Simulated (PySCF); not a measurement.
# Radial density of Es⁹⁰⁺ (einsteinium, charge +90)

UHF, [He] 2s2 2p5, 2P determinant. All numbers are calculated (PySCF 2.14, the spin-free X2C one-electron Hamiltonian (Gaussian nucleus), in an even-tempered Gaussian basis (18 s from 82 bohr⁻², ratio 2.2; 13 p from 110 bohr⁻², ratio 2.2; 5 d from 400 bohr⁻², ratio 2.4; 5 f from 610 bohr⁻², ratio 2.4; 4 g from 910 bohr⁻², ratio 2.4)).

```json
{"r (bohr)": "0.0111", "4πr²ρ (e/bohr)": "124.5", "4πr²(ρα − ρβ)": "4.0841"}
{"r (bohr)": "0.0187", "4πr²ρ (e/bohr)": "101.8", "4πr²(ρα − ρβ)": "11.1608"}
{"r (bohr)": "0.0315", "4πr²ρ (e/bohr)": "134.9", "4πr²(ρα − ρβ)": "19.2626"}
{"r (bohr)": "0.0530", "4πr²ρ (e/bohr)": "110.2", "4πr²(ρα − ρβ)": "14.8497"}
{"r (bohr)": "0.0892", "4πr²ρ (e/bohr)": "21.09", "4πr²(ρα − ρβ)": "2.8807"}
{"r (bohr)": "0.150", "4πr²ρ (e/bohr)": "0.3589", "4πr²(ρα − ρβ)": "0.0534"}
{"r (bohr)": "0.252", "4πr²ρ (e/bohr)": "0.0001138", "4πr²(ρα − ρβ)": "0.0000"}
```

Densities and radii are taken from the X2C orbitals without a picture-change correction, which distorts them close to the nucleus.

Spin-orbit coupling, absent here, splits the open shell strongly.
